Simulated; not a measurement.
Ionisation ladder of barium, from Ba XLV to Ba LVI. Each ion is in the ground configuration listed by NIST, and IE = E(next ion) - E(this ion), with E = 0 for the bare nucleus. Method: Dirac Kohn-Sham, relativistic LDA (MacDonald-Vosko exchange, VWN5 correlation), spin-unpolarised, spherical densities, finite nucleus; open shells fill j = l - 1/2 first; Fermi nuclear charge, rms radius 4.8378 fm; computed with a radial shooting solver on a logarithmic mesh with Libxc functionals.

| species | configuration | E (hartree) | IE, Delta-SCF (eV) | IE, NIST (eV) | kind | error (eV) |
|---|---|---|---|---|---|---|
| Ba XLV | [Ne] 3s2 | -6269.3082 | 3554.3 | 3546 | theory | +8.3 |
| Ba XLVI | [Ne] 3s1 | -6138.6917 | 3637.3 | 3640 | theory | -2.7 |
| Ba XLVII | [Ne] | -6005.0239 | 8323.7 | 8326 | theory | -2.3 |
| Ba XLVIII | [He] 2s2 2p5 | -5699.1345 | 8569.2 | 8565 | theory | +4.2 |
| Ba XLIX | [He] 2s2 2p4 | -5384.2230 | 8816.7 | 8831 | theory | -14.3 |
| Ba L | [He] 2s2 2p3 | -5060.2162 | 9065.8 | 9077 | theory | -11.2 |
| Ba LI | [He] 2s2 2p2 | -4727.0539 | 9747.9 | 9739 | theory | +8.9 |
| Ba LII | [He] 2s2 2p1 | -4368.8266 | 10014.1 | 10023 | theory | -8.9 |
| Ba LIII | [He] 2s2 | -4000.8143 | 10383.9 | 10376 | theory | +7.9 |
| Ba LIV | [He] 2s1 | -3619.2139 | 10588.6 | 10616.4 | theory | -27.8 |
| Ba LV | [He] | -3230.0902 | 43491 | 43485.4 | theory | +6.0 |
| Ba LVI | 1s1 | -1631.8110 | 44404 | 44561.6 | theory | -157.8 |

Reference values: NIST Atomic Spectra Database (exp. = measured, semi-emp. = semi-empirical, theory = theoretical value adopted there). The ionisation energy per charge of the ion left behind rises most, in proportion, at Ba LV ([He]), from 196.09 to 790.75 eV. Spin polarisation and multiplet splitting are left out, so open shells lie too high by an amount that depends on their filling.

Beside tabulated values, note that spin-unpolarised runs miss the spin-polarisation part of the exchange energy of open shells.

Run times: 12 timed runs behind this took 0.02 to 0.04 s of wall time each (median 0.03 s), on one thread (processor not recorded).
